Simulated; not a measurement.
Species: Rg. Configuration: [Hg] 5f14 6p4 6d10 7s1 7p2 (a chosen configuration; the ground configuration is not known). All-electron calculation, scalar-relativistic Kohn-Sham, BLYP, spin-polarised, spherical densities, point nucleus; open shells are filled with parallel spins first (spin-orbit coupling, left out, can overturn this in heavy ions). Program: a radial shooting solver on a logarithmic mesh with Libxc functionals.

Radial electron density D(r) = 4 pi r^2 rho(r):

```
   r/bohr * D(r) (the largest magnitude, 232, reaches the edge; | marks zero)
 0.001012 |               *
 0.001197 |                  *
 0.001404 |                     *
 0.001648 |                        *
 0.001949 |                           *
 0.002288 |                              *
 0.002685 |                                 *
  0.00315 |                                    *
 0.003727 |                                      *
 0.004373 |                                        *
 0.005132 |                                         *
 0.006071 |                                        *
 0.007124 |                                       *
 0.008361 |                                     *
 0.009811 |                                   *
  0.01161 |                                  *
  0.01362 |                                  *
  0.01598 |                                    *
  0.01891 |                                         *
  0.02219 |                                              *
  0.02604 |                                                    *
  0.03056 |                                                      *
  0.03614 |                                                     *
  0.04242 |                                                *
  0.04978 |                                            *
  0.05888 |                                           *
   0.0691 |                                              *
  0.08109 |                                                    *
  0.09516 |                                                      *
   0.1126 |                                                *
   0.1321 |                                        *
    0.155 |                                    *
   0.1834 |                                       *
   0.2152 |                                          *
   0.2525 |                                      *
   0.2963 |                           *
   0.3506 |                  *
   0.4114 |                *
   0.4828 |                 *
   0.5711 |                *
   0.6702 |            *
   0.7865 |         *
   0.9229 |      *
    1.092 |    *
    1.281 |   *
    1.503 |  *
    1.779 | *
    2.087 |*
    2.449 |*
    2.874 *
      3.4 *
     3.99 *
    4.682 *
    5.539 *
      6.5 *
    7.628 *
    8.951 *
    10.59 *
    12.43 *
```

D(r) has 5 maxima, at r = 0.00530, 0.0313, 0.0914, 0.215, 0.498 bohr, and minima at 0.0124, 0.0561, 0.156, 0.411 bohr, inside which lie 1.78, 10.54, 30.23, 62.73 electrons.

The calculation behind this took 0.58 s on one thread (processor not recorded).
